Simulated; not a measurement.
## Nudged elastic band run: Cl2F2GeH2S

Input file:

```yaml
crystal:
  periodic: [false, false, false]
  atoms:
    - { symbol: Ge, position_ang: [-0.145327, -0.217505, -0.208705] }
    - { symbol: F, position_ang: [-0.179431, -0.241295, 1.531034] }
    - { symbol: Cl, position_ang: [1.85927, -0.412997, -0.912092] }
    - { symbol: Cl, position_ang: [-1.199389, 1.465558, -0.971352] }
    - { symbol: F, position_ang: [-1.008004, -1.650345, -0.668789] }
    - { symbol: S, position_ang: [1.643149, 2.610545, 1.627231] }
    - { symbol: H, position_ang: [2.724878, 1.789182, 1.531003] }
    - { symbol: H, position_ang: [0.974552, 1.693857, 2.379569] }
basis:
  gaussian: { orbitals: def2-SVP }
hamiltonian:
  xc: pbe
neb:
  order_check: false
  images: 7
  f_tol: 0.05
  max_iterations: 60
  final_atoms:
    - { symbol: Ge, position_ang: [0.35719206, 0.8017985, -0.41260737] }
    - { symbol: F, position_ang: [1.1549083, -0.15599692, 2.59465958] }
    - { symbol: Cl, position_ang: [1.68519128, -0.65456908, -1.26823482] }
    - { symbol: Cl, position_ang: [-1.01514855, 1.49488372, -1.90717739] }
    - { symbol: F, position_ang: [-0.6168691, -0.15323462, 0.74824877] }
    - { symbol: S, position_ang: [1.27849669, 2.45148475, 0.70354518] }
    - { symbol: H, position_ang: [1.47501504, 1.56777108, 1.7435366] }
    - { symbol: H, position_ang: [0.35091229, -0.31513744, 2.10592845] }
  initial_path:
    images:
      - { positions_ang: [[-0.145327, -0.217505, -0.208705], [-0.179431, -0.241295, 1.531034], [1.85927, -0.412997, -0.912092], [-1.199389, 1.465558, -0.971352], [-1.008004, -1.650345, -0.668789], [1.643149, 2.610545, 1.627231], [2.724878, 1.789182, 1.531003], [0.974552, 1.693857, 2.379569]] }
      - { positions_ang: [[-0.10959794, -0.16630375, -0.15204988], [-0.13537195, -0.16964432, 1.66004709], [1.91729161, -0.32037836, -0.86407527], [-1.15958367, 1.54448414, -0.92185686], [-0.95580305, -1.58669029, -0.62721288], [1.56810445, 2.46307899, 1.4116072], [2.64809532, 1.74284299, 1.53802401], [0.89656323, 1.52961061, 2.26341559]] }
      - { positions_ang: [[-0.07386888, -0.11510251, -0.09539477], [-0.0913129, -0.09799365, 1.78906018], [1.97531323, -0.22775973, -0.81605854], [-1.11977835, 1.62341027, -0.87236171], [-0.90360209, -1.52303558, -0.58563676], [1.4930599, 2.31561298, 1.19598339], [2.57131263, 1.69650397, 1.54504503], [0.81857445, 1.36536423, 2.14726219]] }
      - { positions_ang: [[-0.03813981, -0.06390126, -0.03873965], [-0.04725385, -0.02634297, 1.91807327], [2.03333484, -0.13514109, -0.7680418], [-1.07997302, 1.70233641, -0.82286657], [-0.85140114, -1.45938087, -0.54406065], [1.41801535, 2.16814698, 0.98035959], [2.49452995, 1.65016496, 1.55206604], [0.74058568, 1.20111784, 2.03110878]] }
      - { positions_ang: [[-0.00241075, -0.01270002, 0.01791547], [-0.0031948, 0.04530771, 2.04708635], [2.09135646, -0.04252245, -0.72002507], [-1.04016769, 1.78126255, -0.77337143], [-0.79920019, -1.39572615, -0.50248453], [1.3429708, 2.02068097, 0.76473578], [2.41774727, 1.60382595, 1.55908706], [0.66259691, 1.03687145, 1.91495537]] }
      - { positions_ang: [[0.08748995, 0.19092461, -0.08971524], [0.28633098, -0.00501845, 2.18397966], [1.98981516, -0.19553411, -0.85707751], [-1.03391291, 1.70966784, -1.05682292], [-0.75361742, -1.08510327, -0.1898012], [1.32685228, 2.12838191, 0.74943813], [2.18206421, 1.59481223, 1.60519944], [0.58467575, 0.69886923, 1.96269864]] }
      - { positions_ang: [[0.17739065, 0.39454924, -0.19734595], [0.57585675, -0.0553446, 2.32087297], [1.88827387, -0.34854577, -0.99412994], [-1.02765812, 1.63807313, -1.34027441], [-0.70803465, -0.77448038, 0.12288212], [1.31073375, 2.23608286, 0.73414048], [1.94638115, 1.58579852, 1.65131183], [0.5067546, 0.36086701, 2.01044191]] }
      - { positions_ang: [[0.26729136, 0.59817387, -0.30497666], [0.86538252, -0.10567076, 2.45776627], [1.78673257, -0.50155742, -1.13118238], [-1.02140334, 1.56647842, -1.6237259], [-0.66245187, -0.4638575, 0.43556544], [1.29461522, 2.3437838, 0.71884283], [1.7106981, 1.5767848, 1.69742422], [0.42883344, 0.02286479, 2.05818518]] }
      - { positions_ang: [[0.35719206, 0.8017985, -0.41260737], [1.1549083, -0.15599692, 2.59465958], [1.68519128, -0.65456908, -1.26823482], [-1.01514855, 1.49488372, -1.90717739], [-0.6168691, -0.15323462, 0.74824877], [1.27849669, 2.45148475, 0.70354518], [1.47501504, 1.56777108, 1.7435366], [0.35091229, -0.31513744, 2.10592845]] }
```

Run as:

```bash
$ dft run input.yaml --threads 4 --pin off --max-ram 5120MiB --backend cpu --events-out ev --progress --plain --runs-dir out
```

Output, in part (warnings, iteration lines, the closing report on the highest movable image, with atoms numbered from 0):

```
NEB end point (image 0): max|allowed force component| = 1.524e-2 eV/Å (the criterion of neb.relax_end_points is 1.000e-2)
NEB end point (image 8): max|allowed force component| = 2.637e-2 eV/Å (the criterion of neb.relax_end_points is 1.000e-2)
NEB iter   1: max|band force component| = 1.135e2 eV/Å  barrier→ = 19.1275 eV  barrier← = 19.3181 eV  Δτ_max = 0.2000 Å  (264 SCF iters)
NEB iter   2: max|band force component| = 1.853e1 eV/Å  barrier→ = 2.9231 eV  barrier← = 3.1136 eV  Δτ_max = 0.2000 Å  (222 SCF iters)
NEB iter   3: max|band force component| = 1.283e1 eV/Å  barrier→ = 1.4741 eV  barrier← = 1.6646 eV  Δτ_max = 0.1984 Å  (214 SCF iters)
NEB iter   4: max|band force component| = 5.315e0 eV/Å  barrier→ = 0.9718 eV  barrier← = 1.1623 eV  Δτ_max = 0.2000 Å  (218 SCF iters)
NEB iter   5: max|band force component| = 2.837e0 eV/Å  barrier→ = 0.9994 eV  barrier← = 1.1899 eV  Δτ_max = 0.2000 Å  (208 SCF iters)
NEB iter   6: max|band force component| = 2.825e0 eV/Å  barrier→ = 0.8925 eV  barrier← = 1.0830 eV  Δτ_max = 0.1749 Å  (216 SCF iters)
NEB iter   7: max|band force component| = 2.088e0 eV/Å  barrier→ = 0.8365 eV  barrier← = 1.0270 eV  Δτ_max = 0.2000 Å  (199 SCF iters)
NEB iter   8: max|band force component| = 2.270e0 eV/Å  barrier→ = 0.7732 eV  barrier← = 0.9637 eV  Δτ_max = 0.1003 Å  (209 SCF iters)
NEB iter   9: max|band force component| = 4.587e-1 eV/Å  barrier→ = 0.7647 eV  barrier← = 0.9552 eV  CI = image 3  Δτ_max = 0.2000 Å  (190 SCF iters)
NEB iter  10: max|band force component| = 4.011e-1 eV/Å  barrier→ = 0.8189 eV  barrier← = 1.0094 eV  CI = image 3  Δτ_max = 0.2000 Å  (201 SCF iters)
NEB iter  11: max|band force component| = 4.067e-1 eV/Å  barrier→ = 0.8146 eV  barrier← = 1.0052 eV  CI = image 3  Δτ_max = 0.0975 Å  (196 SCF iters)
NEB iter  12: max|band force component| = 1.488e-1 eV/Å  barrier→ = 0.8083 eV  barrier← = 0.9989 eV  CI = image 3  Δτ_max = 0.1998 Å  (188 SCF iters)
NEB iter  13: max|band force component| = 4.584e-1 eV/Å  barrier→ = 0.8085 eV  barrier← = 0.9990 eV  CI = image 3  Δτ_max = 0.0956 Å  (197 SCF iters)
NEB iter  14: max|band force component| = 9.769e-2 eV/Å  barrier→ = 0.8079 eV  barrier← = 0.9984 eV  CI = image 3  Δτ_max = 0.1992 Å  (191 SCF iters)
NEB iter  15: max|band force component| = 3.831e-1 eV/Å  barrier→ = 0.8075 eV  barrier← = 0.9980 eV  CI = image 3  Δτ_max = 0.1000 Å  (192 SCF iters)
NEB iter  16: max|band force component| = 5.270e-2 eV/Å  barrier→ = 0.8072 eV  barrier← = 0.9978 eV  CI = image 3  Δτ_max = 0.0692 Å  (191 SCF iters)
NEB iter  17: max|band force component| = 1.035e-1 eV/Å  barrier→ = 0.8071 eV  barrier← = 0.9976 eV  CI = image 3  Δτ_max = 0.0162 Å  (191 SCF iters)
NEB iter  18: max|band force component| = 3.657e-2 eV/Å  barrier→ = 0.8070 eV  barrier← = 0.9975 eV  CI = image 3  Δτ_max = 0.0106 Å  (188 SCF iters)
NEB iter  19: max|band force component| = 3.657e-2 eV/Å  barrier→ = 0.8068 eV  barrier← = 0.9973 eV  CI = image 3  Δτ_max = 0.0000 Å  (230 SCF iters)
Total energy: -97817.31841755 eV, -3594.7201488851 hartree
Atom 0 at     0.161866     0.270774     0.024980 Å, force    -0.004655    -0.004928    -0.000066 eV/Å
Atom 1 at     0.553592    -0.465651     1.801285 Å, force    -0.005903     0.001868    -0.006736 eV/Å
Atom 2 at     1.970707    -0.516337    -0.848382 Å, force     0.003052     0.000483     0.001139 eV/Å
Atom 3 at    -0.627280     1.645105    -1.486639 Å, force    -0.001883     0.001840     0.003316 eV/Å
Atom 4 at    -1.201701    -0.819770     0.028925 Å, force     0.001245    -0.004329    -0.000730 eV/Å
Atom 5 at     0.842126     2.151912     1.550842 Å, force     0.006611     0.006007    -0.005813 eV/Å
Atom 6 at     2.115955     2.024125     1.076518 Å, force     0.000087     0.001416     0.002353 eV/Å
Atom 7 at     0.854432     0.746841     2.160369 Å, force     0.001448    -0.002357     0.006537 eV/Å
Dipole moment:     0.448810     0.459080     0.365099 e Å
```

It converged. The band force fell under the threshold earlier too, but the program's further tests of the path sent the band on. A vibrational analysis at the climbing image gives one clearly imaginary mode, 476i cm⁻¹: a first-order saddle point. The orbitals stay closed-shell, which can raise the energy where a bond breaks towards radicals; this wasn't checked here.

Final band (atoms are numbered from 1 in the order of the input):

```json
{"image": "0", "path coordinate (Å)": "0.00", "energy (kcal/mol)": "0.0", "Ge1–F2 (Å)": "1.74", "S6–H8 (Å)": "1.36", "Ge1–S6 (Å)": "3.82"}
{"image": "1", "path coordinate (Å)": "0.87", "energy (kcal/mol)": "1.6", "Ge1–F2 (Å)": "1.74", "S6–H8 (Å)": "1.36", "Ge1–S6 (Å)": "3.52"}
{"image": "2", "path coordinate (Å)": "1.74", "energy (kcal/mol)": "9.4", "Ge1–F2 (Å)": "1.78", "S6–H8 (Å)": "1.37", "Ge1–S6 (Å)": "2.93"}
{"image": "3", "path coordinate (Å)": "2.60", "energy (kcal/mol)": "18.6", "Ge1–F2 (Å)": "1.96", "S6–H8 (Å)": "1.53", "Ge1–S6 (Å)": "2.52"}
{"image": "4", "path coordinate (Å)": "3.30", "energy (kcal/mol)": "7.5", "Ge1–F2 (Å)": "2.46", "S6–H8 (Å)": "2.00", "Ge1–S6 (Å)": "2.31"}
{"image": "5", "path coordinate (Å)": "3.99", "energy (kcal/mol)": "3.1", "Ge1–F2 (Å)": "3.09", "S6–H8 (Å)": "2.27", "Ge1–S6 (Å)": "2.24"}
{"image": "6", "path coordinate (Å)": "4.69", "energy (kcal/mol)": "2.5", "Ge1–F2 (Å)": "3.17", "S6–H8 (Å)": "2.62", "Ge1–S6 (Å)": "2.22"}
{"image": "7", "path coordinate (Å)": "5.38", "energy (kcal/mol)": "-1.1", "Ge1–F2 (Å)": "3.19", "S6–H8 (Å)": "3.07", "Ge1–S6 (Å)": "2.20"}
{"image": "8", "path coordinate (Å)": "6.08", "energy (kcal/mol)": "-4.4", "Ge1–F2 (Å)": "3.26", "S6–H8 (Å)": "3.24", "Ge1–S6 (Å)": "2.19"}
```

Run time: 3.5 min on 4 threads of Arm Neoverse V1, with other jobs on the host, peak memory 0.2 GiB.
